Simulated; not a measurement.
Start from `F[C]1=C[CH2][AlH]1` and change one atom or group to get `C[C]1=C[CH2][AlH]1`.

PBE0-D4/def2-TZVP geometries, multiplicity 1.

```csv
property,`F[C]1=C[CH2][AlH]1`
HOMO energy (PBE0/def2-TZVPP) / eV,-7.29
HOMO–LUMO gap (B3LYP/def2-TZVPP) / eV,5.36
size of the dipole moment (B3LYP/def2-TZVPP) / D,1.71
HOMO energy (B3LYP/def2-TZVPP) / eV,-7.06
HOMO energy (PBE/def2-TZVPP) / eV,-6.15
HOMO energy (ωB97M-V/def2-TZVPP) / eV,-9.48
```

Give the same properties after the change, and the shifts. (An estimate is asked.)

The calculation gave: 
| property | `C[C]1=C[CH2][AlH]1` | shift |
| --- | --- | --- |
| HOMO energy (PBE0/def2-TZVPP) / eV | -7.15 | 0.14 |
| HOMO–LUMO gap (B3LYP/def2-TZVPP) / eV | 5.58 | 0.22 |
| size of the dipole moment (B3LYP/def2-TZVPP) / D | 0.22 | -1.49 |
| HOMO energy (B3LYP/def2-TZVPP) / eV | -6.93 | 0.13 |
| HOMO energy (PBE/def2-TZVPP) / eV | -5.97 | 0.18 |
| HOMO energy (ωB97M-V/def2-TZVPP) / eV | -9.32 | 0.16 |

With PBE0 the HOMO rises by 0.14 eV and the LUMO rises by 0.35 eV, so the gap widens by about 0.21 eV. PBE moves the HOMO by 0.18 eV and ωB97M-V by 0.16 eV. Dipoles are sizes alone; their direction can turn.

B3LYP here is the variant with VWN-RPA as its local correlation; programs differ in this.

Positive LUMOs are unbound, so they and the gaps depend on the basis.

Wall-clock times of runs on species here (9 to 12 atoms): PBE0-D4/def2-TZVPP single point (2 runs), 2.9 to 4.1 s each on 2 to 4 threads; wB97M-V/def2-TZVPP single point (2 runs), 11 to 17 s each on 2 to 4 threads; PBE0-D4/def2-TZVP relaxation (2 runs), 33 s each on 2 to 4 threads; PBE0-D4/def2-TZVP vibrational analysis, 3.2 min on 2 threads. The processor was Arm Neoverse V1. The hosts were shared, and the program was a development build.
